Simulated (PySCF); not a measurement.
RuCp(CO)2Et, C9H10O2Ru (singlet state).
Structure used (PBE0-D3(BJ)/def2-SVP), in Å, numbered top down from 1:
```xyz
22
C9H10O2Ru angstrom
Ru     0.5923    0.3779   -0.1603
C     -0.4100   -0.6098    1.6305
C     -0.7899    0.7579    1.5962
C      0.3978    1.5457    1.7790
C      1.4947    0.6609    1.9043
C      0.9982   -0.6834    1.8005
H     -1.0810   -1.4589    1.5107
H     -1.8040    1.1398    1.4928
H      0.4433    2.6327    1.8217
H      2.5339    0.9476    2.0582
H      1.5880   -1.5945    1.8829
C      2.1284    0.0639   -1.1341
O      3.0958   -0.1332   -1.7222
C      0.0411    1.6380   -1.3908
O     -0.3139    2.4336   -2.1410
C     -0.3627   -1.0875   -1.3880
C     -1.8650   -0.9095   -1.5172
H     -0.1238   -2.0550   -0.9165
H      0.0891   -1.1170   -2.3912
H     -2.3188   -1.7418   -2.0857
H     -2.3722   -0.8730   -0.5398
H     -2.1254    0.0205   -2.0470
```

The calculation used TDDFT PBE0/def2-SVPD, vertical, gas phase, core orbitals frozen in the response, def2 core potentials past Kr in PySCF. Spin–orbit coupling is left out.

Kohn–Sham orbitals with the atoms that hold most of them (Löwdin shares over 4%, at most four atoms; ? is withheld):

```tsv
orbital	ε (eV)	atoms
LUMO+2	0.07	C14 13%, C12 12%, C2 10%, O13 9%
LUMO+1	-0.35	Ru1 41%, C2 9%, C12 6%, C14 6%
LUMO	-0.76	?
HOMO	?	Ru1 30%, C16 11%, C4 8%, C5 8%
HOMO-1	-6.92	?
HOMO-2	-7.51	Ru1 52%, C16 13%, C17 5%, C2 4%
HOMO-3	-8.04	Ru1 53%, C16 11%, O15 6%, O13 6%
```

Task: Which atoms hold the HOMO-1, and with what shares?

Result: Ru1 (bonded to 8 C) 55%; C6 (bonded to 2 C, Ru and H) 8%; C3 (bonded to 2 C, Ru and H) 7%; C16 (bonded to C, Ru and 2 H) 5%. By element: ruthenium 55%, carbon 19% or more.

Task: Which atoms hold the LUMO, and with what shares?

Result: Ru1 (bonded to 8 C) 27%; C12 (bonded to O and Ru) 15%; C14 (bonded to O and Ru) 15%; O13 (bonded to C) 10%. By element: carbon 30% or more, ruthenium 27%, oxygen 10% or more.

Task: What is the HOMO energy, and the HOMO–LUMO gap?

Result: ε(HOMO) = -6.66 eV; the gap is 5.89 eV (0.2166 hartree).

Task: The HOMO–LUMO gap is 5.89 eV. Where does the response calculation put the lowest singlet, and from which orbitals?

Result: S1 is at 4.29 eV (f = 0.0001), 1.60 eV below the gap, made of HOMO→LUMO (86%). Without the coupling terms of the response equations the lowest excitation would equal the gap.

Task: Give energy, strength and leading configuration of S1, S2, S3 and S5, and follow the Löwdin shares of the leading atoms from the occupied to the empty orbital.

Result: 
- S1 (4.29 eV, f 0.0001), HOMO→LUMO (86%): Ru1 30% → 27%, C16 11% → at most 10%, C12 at most 9% → 15%; the Löwdin share of ruthenium is 30% in HOMO and 27% in LUMO
- S2 (4.44 eV, f 0.0049), HOMO-1→LUMO (88%): Ru1 55% → 27%, C6 8% → at most 10%, C12 at most 5% → 15%; the Löwdin share of ruthenium is 55% in HOMO-1 and 27% in LUMO
- S3 (4.72 eV, f 0.0038), HOMO-1→LUMO+1 (80%): Ru1 55% → 41%, C6 8% → at most 6%, C2 at most 5% → 9%; the Löwdin share of ruthenium is 55% in HOMO-1 and 41% in LUMO+1
- S5 (5.10 eV, f 0.0016), HOMO-2→LUMO (75%): Ru1 52% → 27%, C16 13% → at most 10%, C12 at most 5% → 15%; the Löwdin share of ruthenium is 52% in HOMO-2 and 27% in LUMO

Timing: the TDDFT PBE0/def2-SVPD run behind this (22 atoms in its input) took 2.2 min (wall time) on 2 threads of Intel Xeon Platinum 8259CL, with a peak memory of 2.3 GiB. The host was shared with other jobs, which can slow a run.
